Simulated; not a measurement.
Reaction (ligand exchange at a B–S bond): `NB(N)S` + CH₃OH → `COB(N)N` + H₂S

Calculated with an electronic-structure code (gas phase, PBE0-D4/def2-TZVP geometries, no zero-point term in ΔE). CCSD(T)/CBS adds triple-zeta CCSD(T) − MP2 to the extrapolated MP2 energy (def2 sets, frozen cores). This one scheme is used for every species. DFT in def2-TZVPP. Each species was taken in one conformer, which may not be the lowest.

| level | ΔE (kJ/mol) | difference from CCSD(T)/CBS |
| --- | --- | --- |
| LDA (SPW92) | -54.7 | -2.4 |
| PBE0 | -46.5 | 5.8 |
| r2SCAN0 | -52.7 | -0.4 |
| BHLYP | -60.1 | -7.8 |
| MP2/def2-SVP | -60.5 | -8.2 |
| CCSD(T)/def2-SVP | -63.9 | -11.6 |
| HF/def2-QZVPP | -65.1 | -12.8 |
| MP2/def2-QZVPP | -49.3 | 3.0 |
| SCS-MP2/def2-QZVPP | -52.2 | 0.1 |
| HF/CBS(def2) | -65.2 | -12.9 |
| CCSD(T)/CBS | -52.3 | 0 |

Largest T1 diagnostic among the species: 0.011.

In def2-TZVPP, CCSD(T) changes the Hartree–Fock value by +9.2 kJ/mol (the triples alone add +2.2 kJ/mol) and MP2 changes it by +13.7 kJ/mol. From BLYP to BHLYP (50 % exact exchange), in def2-TZVPP and without D4, ΔE moves by −8.0 kJ/mol.

CCSD(T)/CBS has its own doubt, a few kJ/mol and more with outer-core shells, so smaller differences from it don't rank the levels.

Wall-clock times of runs on species here (3 to 12 atoms): PBE0-D4/def2-TZVPP single point (4 runs), 0.25 to 3.2 s each; PBE0-D4/def2-TZVP vibrational analysis (4 runs), 2.9 s to 2 min each. They ran on 2 to 4 threads of Arm Neoverse V2 (where recorded). Some hosts were shared, and the program was a development build.
